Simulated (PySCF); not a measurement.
## Ac⁴⁹⁺: ionisation energy

Ac⁴⁹⁺ [Kr] 4d4 (5D) → Ac⁵⁰⁺ [Kr] 4d3 (4F), as a difference of total energies. All numbers are calculated (PySCF 2.14, scalar relativity by spin-free X2C-1e, in an even-tempered Gaussian basis (18 s from 6.4 bohr⁻², ratio 2.5; 14 p from 8.3 bohr⁻², ratio 2.5; 8 d from 8.3 bohr⁻², ratio 2.5; 4 f from 35 bohr⁻², ratio 2.7; 3 g from 53 bohr⁻², ratio 2.7)). The calculations carry no spin-orbit coupling.

```tsv
method	ionisation energy (eV)
UHF	2738.8
BHandHLYP	2739.8
BLYP	2739.4
```

Spin-orbit coupling is strong in these open shells (close to jj coupling). The scalar numbers leave it out and a first-order estimate fails, so it can dominate the gap to the real levels.

Breit and QED terms and the two-electron picture change are absent.

For comparison: 2762 ± 4 eV (theoretical estimate listed by NIST; NIST Atomic Spectra Database, ionization energies).
